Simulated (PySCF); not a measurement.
H3BN, charge -1, singlet, at the geometry optimised at the base level (a state made from the parent by changing its charge) (in this run its highest filled SCF level lies above zero, so its values depend strongly on the basis, on diffuse functions most of all); PBE0/6-31G, frequencies (PySCF).

The PySCF input:
```python
from pyscf import gto, scf, dft
from pyscf.hessian import thermo

mol = gto.M(
    atom='''
B    -0.64249978    0.20419298    0.00046935
N     0.63105228   -0.32619083   -0.00230190
H    -1.61773457   -0.55472303   -0.01447989
H    -0.95265024    1.41316830    0.01696642
H     1.36551777    0.40392567    0.01128002
''',
    basis='6-31g',
    charge=-1,
    verbose=3,
)

mf = dft.RKS(mol)
mf.xc = 'pbe0'
mf.kernel()
hess = mf.Hessian().kernel()
freq = thermo.harmonic_analysis(mf.mol, hess)
thermo.dump_normal_mode(mf.mol, freq)
th = thermo.thermo(mf, freq['freq_au'], 298.15, 101325)
thermo.dump_thermo(mf.mol, th)
```

### Question
Write the output that PySCF gives for this input, abridged.

### Answer

```
converged SCF energy = -81.2631429960762
Mode                                 0                   1                   2
Irrep
Freq [cm^-1]                      850.4684            942.5860            970.7806
Reduced mass [au]                   1.0929              1.1203              1.3463
Force const [Dyne/A]                0.4657              0.5865              0.7475
Char temp [K]                    1223.6346           1356.1714           1396.7372
Normal mode                   x     y     z       x     y     z       x     y     z
       0   B                -0.02 -0.08 -0.00    0.00  0.00 -0.04    0.00  0.00 -0.16
       1   N                 0.03 -0.00  0.00   -0.00 -0.00  0.08   -0.00 -0.00  0.03
       2   H                -0.32  0.33  0.00    0.00  0.00 -0.30   -0.00 -0.01  0.64
       3   H                 0.53  0.07  0.00   -0.00 -0.01  0.43   -0.00 -0.01  0.53
       4   H                -0.43  0.48  0.01    0.00  0.01 -0.78   -0.00 -0.00  0.17
Mode                                 3                   4                   5
Irrep
Freq [cm^-1]                     1122.7912           1201.0479           1440.8871
Reduced mass [au]                   1.4496              1.2053              3.7899
Force const [Dyne/A]                1.0767              1.0244              4.6359
Char temp [K]                    1615.4466           1728.0406           2073.1157
Normal mode                   x     y     z       x     y     z       x     y     z
       0   B                 0.03  0.12  0.00    0.04 -0.01 -0.00    0.21 -0.07 -0.00
       1   N                 0.02 -0.11 -0.00   -0.10  0.04  0.00   -0.13  0.04  0.00
       2   H                 0.29 -0.21 -0.00    0.45 -0.49 -0.01   -0.05  0.25  0.00
       3   H                -0.32 -0.00 -0.00    0.60  0.09  0.00   -0.25 -0.18 -0.00
       4   H                -0.47  0.46  0.00   -0.07 -0.00 -0.00   -0.17  0.05  0.00
Mode                                 6                   7                   8
Irrep
Freq [cm^-1]                     2246.3198           2347.9922           3294.5234
Reduced mass [au]                   1.0918              1.0829              1.0743
Force const [Dyne/A]                3.2459              3.5174              6.8698
Char temp [K]                    3231.9541           3378.2381           4740.0857
Normal mode                   x     y     z       x     y     z       x     y     z
       0   B                -0.02  0.09  0.00   -0.07 -0.04 -0.00   -0.00  0.01  0.00
       1   N                 0.00  0.00  0.00    0.00 -0.00  0.00    0.05  0.04  0.00
       2   H                -0.11 -0.03 -0.00    0.73  0.60  0.01    0.01 -0.01 -0.00
       3   H                 0.23 -0.92 -0.01    0.00 -0.13 -0.00   -0.00 -0.03 -0.00
       4   H                 0.04  0.01  0.00    0.02 -0.01 -0.00   -0.71 -0.65 -0.01
temperature 298.1500 [K]
pressure 101325.00 [Pa]
Rotational constants [GHz] 168.96744 29.98921 25.46887
Symmetry number 1
Zero-point energy (ZPE) 0.03285 [Eh]   86235.183 [J/mol]
                           tot       elec      trans        rot        vib
Entropy [J/mol/K]       229.593      0.000    150.233     77.240      2.121
Cv [J/mol/K]             33.273      0.000     12.472     12.472      8.330
Cp [J/mol/K]             41.587      0.000     20.786     12.472      8.330
Internal energy [J/mol]                      3718.434   3718.434  86755.771
Internal energy [Eh]   -81.22727  -81.26314
Enthalpy [J/mol]                             6197.391   3718.434  86755.771
Enthalpy [Eh]          -81.22632
Gibbs free energy [J/mol]                  -38594.584 -19310.641  86123.539
Gibbs free energy [Eh] -81.25240
```
